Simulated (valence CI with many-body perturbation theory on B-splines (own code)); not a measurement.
The numbers below are computed, except where a source is named.
**Th26+: what the settings do**

Method: valence CI with perturbative core correlation (CI+MBPT): four valence electrons over a frozen Dirac-Fock core [Kr] 4d10 4f14, radial functions for each j: 6 s, 6 p, 5 d, 3 f, 1 g, with the one-electron correlation potential Σ1, the two-electron term Σ2, the three-electron term Σ3, Breit, model QED; selected CI, second order for the rest, scaled by the run's own slope (own B-spline code, finite nucleus).

The last digits are not significant, and no measured levels were compared; by estimate large intervals hold to a few tenths of a per cent, small ones and those within an open d or f shell to about a per cent. The list stops below the first excitations out of the core.

The reference run has the lowest level (5s^2 5p1/2^2) J=0 and an ionisation energy of 816.438 eV. Its largest variational space holds 5767 state functions.

Levels are named by their leading jj configuration (3d3/2^4 stands for four electrons in 3d with j = 3/2), which in mixed levels can hold well under half, so a name can repeat and another be missing.

Changed runs:
A. hole-hole ladder in Σ2 on → off
B. selection threshold (hartree) 2e-08 → 2e-07
C. shift of the energy in Σ1 (hartree) 0 → 5
D. box radius (bohr) 5.5307 → 0.43 (bad on purpose)

Excitation energies of the reference run in cm⁻¹, and shifts in cm⁻¹:

```csv
Level,Reference,A,B,C
(5s^2 5p1/2 5p3/2) J=1,455045,-113,-0.5,+387
(5s^2 5p1/2 5p3/2) J=2,475146,-84,-0.7,+388
(5s^2 5p3/2^2) J=2,946027,-132,-0.4,+783
(5s 5p1/2^2 5p3/2) J=2,952604,-169,-0.3,+2094
(5s^2 5p3/2^2) J=0,989686,-30,+0.2,+784
(5s 5p1/2^2 5p3/2) J=1,1018550,-99,-0.2,+2064
Ionisation energy (eV),816.438,-0.030,-2.2e-05,+0.043
```

Run D: It gave no result. The program said: "cannot reshape array of size 0 into shape (0,newaxis)".

Time and hardware: 5 timed runs behind this (1 unconverged or failed) lasted 49 s to 1.8 min of wall time each (median 1.8 min), on one thread of Arm Neoverse N1. The hosts were shared with other jobs, which can slow a run.
